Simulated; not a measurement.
Reactions of Ge3H12Si2, SMILES `[GeH3][SiH2][GeH2][SiH2][GeH3]`.

Gas-phase electronic energies from the program, PBE0-D4/def2-TZVP geometries. CCSD(T)/CBS is the MP2 limit (def2-TZVPP, def2-QZVPP) plus CCSD(T) − MP2 in def2-TZVPP, frozen cores. This one scheme is used for every species. Functionals use def2-TZVPP. For Ge outer-core shells are correlated without core-valence functions, which leaves a few kJ/mol of doubt a bond. Scalar relativity is left out up to krypton. One conformer a species, not always the lowest.

```csv
reaction,ωB97X-V (kcal/mol),HF/CBS(def2) (kcal/mol),ωB97M-V (kcal/mol),B97M-V (kcal/mol)
`[GeH3][SiH2][GeH2][SiH2][GeH3]` + `[NH2][AlH2]` → `[AlH2][NH][SiH2][GeH3]` + `[GeH3][SiH2][GeH3]`,-4.2,-10.6,-4.4,-4.8
`[GeH3][SiH2][GeH2][SiH2][GeH3]` + `[SiH3][GeH2][SiH3]` → `[SiH3][GeH2][SiH2][GeH2][SiH2][GeH3]` + `[SiH3][GeH3]`,-0.6,1.2,-0.7,-0.6
`[GeH3][SiH2][GeH2][SiH2][GeH3]` + `C#C` → `C#C[SiH2][GeH3]` + `[GeH3][SiH2][GeH3]`,-1.3,-7.2,-1.3,-3.1
`[GeH3][SiH2][GeH2][SiH2][GeH3]` + NH₃ → `N[SiH2][GeH3]` + `[GeH3][SiH2][GeH3]`,-2.2,-9.2,-2.2,-2.4
`[GeH3][SiH2][GeH2][SiH2][GeH3]` + `[SiH3][SiH3]` → `[SiH3][SiH2][SiH2][GeH2][SiH2][GeH3]` + GeH₄,1.5,4.2,1.9,-0.3
`[GeH3][SiH2][GeH2][SiH2][GeH3]` → `[GeH3][SiH2][GeH2][GeH3]` + `[SiH2]`,61.3,50.3,57.2,59.0
`[GeH3][SiH2][GeH2][SiH2][GeH3]` + `[GeH3][GeH3]` → `[GeH3][SiH2][GeH2][SiH2][GeH2][GeH3]` + GeH₄,-1.9,0.8,-2.1,-1.7
`[GeH3][SiH2][GeH2][SiH2][GeH3]` + CH₃OH → `CO[SiH2][GeH3]` + `[GeH3][SiH2][GeH3]`,-12.5,-20.0,-12.6,-13.6
`[GeH3][SiH2][GeH2][SiH2][GeH3]` + `[SiH3][SiH2][SiH3]` → `[SiH3][SiH2][SiH2][GeH2][SiH2][GeH3]` + `[SiH3][GeH3]`,-0.5,1.1,-0.6,-0.5
`[GeH3][SiH2][GeH2][SiH2][GeH3]` + `[SiH3][SiH3]` → `[SiH3][SiH2][GeH2][SiH2][GeH3]` + `[SiH3][GeH3]`,0.1,-0.1,0.0,-0.1
```

Task: Give the CCSD(T)/CBS values in the same order. (Best estimate.)

Result: Computed: -3.5, -0.8, -0.3, -0.5, 1.8, 59.3, -2.4, -11.1, -0.5, 0.2 kcal/mol.

Largest T1 diagnostic: 0.014, for `[SiH2]`.

Wall times of runs on species here (3 to 20 atoms): PBE0-D4/def2-TZVPP single point (22 runs), 0.25 to 7 s each on 2 to 6 threads, plus one NVIDIA H100 GPU for 6 of the runs; PBE0-D4/def2-TZVP vibrational analysis (17 runs), 0.9 s to 5.2 min each on 2 to 4 threads, plus one NVIDIA H100 GPU for one of the runs. They ran on various AMD EPYC, Arm Neoverse and Intel Xeon processors (where recorded). Some hosts and some GPUs were shared, so the times are rough. The program was a development build.
